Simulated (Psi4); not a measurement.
The Psi4 input:
```
memory 2 GB

molecule mol {
0 1
Br    2.403515    0.425880    0.005882
C     0.959172   -0.764126   -0.093897
C    -0.306077   -0.363077   -0.032571
Br   -0.831010    1.433038    0.160792
Br   -1.719497   -1.614162   -0.139132
H     1.226166   -1.803231   -0.205183
}

set {
  basis cc-pvdz
  reference rks
}

energy('b3lyp')
print_variables()
```

What does this run give for the number of basis functions, total energy?


```json
{
 "number_of_basis_functions": "114",
 "total_energy": "-7798.841738 Ha"
}
```

Roughly what does it cost on one core?

very roughly 23 core-seconds.
